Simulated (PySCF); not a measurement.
Magnetic shielding above rings: a mixed set.

Definitions: NICS(0) = −σiso at the ring centroid; NICS(1) = −σiso and NICS(1)zz = −σzz at ±1 Å along the ring normal z. Level: GIAO PBE0/pcSseg-1 (PySCF, non-relativistic, gas phase) on the GFN2-xTB geometries, one conformer each. Atom numbers follow the mapped SMILES.

Question: Order these rings by mean NICS(1)zz, lowest (most negative) first (ppm).
A. ring C3–C4–C5–P6–C7–C8 in `[CH:1]#[C:2][c:3]1[cH:4][cH:5][p:6][cH:7][cH:8]1`
B. ring C6–O7–C8–C10–C11 in `[CH:1]#[C:2][C:3]([Cl:4])([Cl:5])[C@@H:6]1[O:7][C:8](=[O:9])[CH:10]=[C:11]1[F:12]`
C. ring C1–C2–P3–C4–C5 in `[CH:1]1=[CH:2][PH2+:3][CH:4]=[CH:5]1` (charge +1)
D. ring C4–C5–C6–C7–C8–C9 in `[CH3:1][S:2][CH2:3][c:4]1[cH:5][cH:6][cH:7][cH:8][cH:9]1`
E. ring P3–O5–C6–C7–O8 in `[CH3:1][O:2][P:3]1(=[O:4])[O:5][CH2:6][CH2:7][O:8]1`
F. ring C4–C5–C6 in `[OH:1][SiH:2]([OH:3])[C:4]1=[CH:5][CH2:6]1`

Answer: D (-28.2), A (-25.5), F (-16.4), B (-7.6), E (-5.1), C (-1.1).

| SMILES | ring | NICS(0) | NICS(1) | NICS(1)zz | HOMA | rms pucker (Å) | ring atoms with four or more neighbours |
| --- | --- | --- | --- | --- | --- | --- | --- |
| CSCc1ccccc1 | 6-membered carbocycle; formal bonds all aromatic | -8.3 | -11.0 | -28.2 | 1.00 | 0.00 | 0 |
| C#Cc1ccpcc1 | 6-membered ring with P; formal bonds all aromatic | -7.3 | -10.4 | -25.5 | 0.92 | 0.00 | 0 |
| O[SiH](O)C1=CC1 | 3-membered carbocycle; formal bonds 1 double, 2 single | -29.8 | -7.8 | -16.4 | – | 0.00 | 1 |
| C#CC(Cl)(Cl)[C@@H]1OC(=O)C=C1F | 5-membered ring with O; formal bonds 1 double, 4 single | -7.1 | -4.8 | -7.6 | – | 0.02 | 1 |
| COP1(=O)OCCO1 | 5-membered ring with 2 O and P; formal bonds all single | -8.6 | -3.0 | -5.1 | – | 0.12 | 3 |
| C1=C[PH2+]C=C1 | 5-membered ring with P; formal bonds 2 double, 3 single | 0.0 | -2.7 | -1.1 | – | 0.00 | 1 |

NICS(0) gives another order. The isotropic NICS(1) gives the same order. HOMA uses Krygowski's 1993 parameters; it is left out where a ring has a four-coordinate atom, a triple bond, no multiple bond or a kind of bond without parameters. NICS(1) and NICS(1)zz are means over the two faces.

Run times: 6 timed runs behind this (PBE0/pcSseg-1 NMR shielding; inputs of 11 to 19 atoms) needed 11 to 80 s of wall time each (median 30 s), on one thread of various AMD EPYC and Arm Neoverse processors (where recorded). Some hosts were shared with other jobs.
